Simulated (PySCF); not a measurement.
Someone meant to run CASSCF(7,8)/STO-3G (PySCF) on CrF2O2, charge -1, doublet, at a GFN2-xTB geometry (such geometries of metal compounds can be far from the true shape) (the multiplicity is a formal guess) (a gas-phase anion, which may not be bound at this level).

PySCF was given this input:
```python
from pyscf import gto, scf, mcscf
import numpy

mol = gto.M(
    atom='''
Cr    0.190144   -0.036042    0.065179
O     1.324071   -0.368118   -0.954203
O     0.525642    0.017499    1.588261
F    -0.809045    1.426324   -0.470402
F    -1.342196   -1.018550   -0.267016
''',
    basis='sto-3g',
    charge=-1,
    spin=1,
    verbose=4,
)

mf = scf.ROHF(mol)
mf.kernel()
mc = mcscf.CASSCF(mf, 8, 8)
mc.fix_spin_(ss=0.75)
mc.kernel()
occ = numpy.linalg.eigvalsh(mc.fcisolver.make_rdm1(mc.ci, mc.ncas, mc.nelecas))[::-1]
ss = mc.fcisolver.spin_square(mc.ci, mc.ncas, mc.nelecas)[0]
print('natural occupations', occ.round(4), ' <S^2>', round(ss, 4))
```

Output, abridged:

```
num. doubly occ = 29  num. singly occ = 1
Set gradient conv threshold to 3.16228e-05
init E= -1374.36450100714
  HOMO = -0.136867084251043  LUMO = -0.0630111737968783  gap/eV = 2.00972
cycle= 1 E= -1375.2672405049  delta_E= -0.903  |g|= 1.59  |ddm|= 2.52
  HOMO = 0.0453399501224458  LUMO = 0.174221332880691  gap/eV = 3.50704
cycle= 2 E= -1369.46971280931  delta_E=  5.8  |g|= 5.26  |ddm|= 3.35

WARN: HOMO 0.790051274185505 >= LUMO 0.122463190859477

cycle= 3 E= -1375.57909484334  delta_E= -6.11  |g|= 0.37  |ddm|= 3.87
  HOMO = 0.388116530267559  LUMO = 0.504681375723223  gap/eV = 3.17189
cycle= 4 E= -1376.04857025822  delta_E= -0.469  |g|= 0.331  |ddm|= 2.98
  HOMO = 0.301146234587388  LUMO = 0.52655466064608  gap/eV = 6.13368
cycle= 5 E= -1376.07763253604  delta_E= -0.0291  |g|= 0.191  |ddm|= 0.233
  HOMO = 0.239322332296849  LUMO = 0.535313250715137  gap/eV = 8.05432
cycle= 6 E= -1376.09372381042  delta_E= -0.0161  |g|= 0.0438  |ddm|= 0.266
  HOMO = 0.212404254471002  LUMO = 0.539274469063563  gap/eV = 8.89459
cycle= 7 E= -1376.09507423585  delta_E= -0.00135  |g|= 0.00972  |ddm|= 0.0912
  HOMO = 0.213420267188107  LUMO = 0.536317857270859  gap/eV = 8.78649
cycle= 8 E= -1376.0951792334  delta_E= -0.000105  |g|= 0.0123  |ddm|= 0.0355
  HOMO = 0.209728296293943  LUMO = 0.537544350451857  gap/eV = 8.92033
cycle= 9 E= -1376.09528327269  delta_E= -0.000104  |g|= 0.00425  |ddm|= 0.0301
  HOMO = 0.212251650684806  LUMO = 0.537139828308438  gap/eV = 8.84066
cycle= 10 E= -1376.09529895476  delta_E= -1.57e-05  |g|= 0.00139  |ddm|= 0.00983
  HOMO = 0.21222488247749  LUMO = 0.537283946354262  gap/eV = 8.84531
cycle= 11 E= -1376.09530144125  delta_E= -2.49e-06  |g|= 0.000421  |ddm|= 0.00519
  HOMO = 0.21205927947707  LUMO = 0.537322154245282  gap/eV = 8.85085
cycle= 12 E= -1376.0953016377  delta_E= -1.96e-07  |g|= 0.00012  |ddm|= 0.00116
  HOMO = 0.212073613538237  LUMO = 0.537326636137927  gap/eV = 8.85059
cycle= 13 E= -1376.09530165998  delta_E= -2.23e-08  |g|= 4.56e-05  |ddm|= 0.000371
  HOMO = 0.212077067180153  LUMO = 0.537322665869272  gap/eV = 8.85038
cycle= 14 E= -1376.09530166366  delta_E= -3.68e-09  |g|= 2.19e-05  |ddm|= 0.000139
  HOMO = 0.212080526081339  LUMO = 0.537318365404207  gap/eV = 8.85017
cycle= 15 E= -1376.09530166463  delta_E= -9.76e-10  |g|= 9.73e-06  |ddm|= 7.82e-05
  HOMO = 0.212082266024262  LUMO = 0.537318219502641  gap/eV = 8.85012
Extra cycle  E= -1376.09530166472  delta_E= -8.8e-11  |g|= 8.04e-06  |ddm|= 1.61e-05
converged SCF energy = -1376.09530166472
Traceback (most recent call last):
  File "input.py", line 22, in <module>
  File "site-packages/pyscf/mcscf/mc1step.py", line 870, in kernel
  File "site-packages/pyscf/mcscf/casci.py", line 875, in check_sanity
  File "site-packages/pyscf/mcscf/casci.py", line 825, in ncore
AssertionError
```

### Question
Diagnose this run.

### Answer
The active electrons leave an odd number for the core. The run stops with an error: `AssertionError`. Mend: 7 active electrons.
```diff
 mf.kernel()
-mc = mcscf.CASSCF(mf, 8, 8)
+mc = mcscf.CASSCF(mf, 8, 7)
 mc.fix_spin_(ss=0.75)
```
The mended run converges to -1376.26165 Eh.
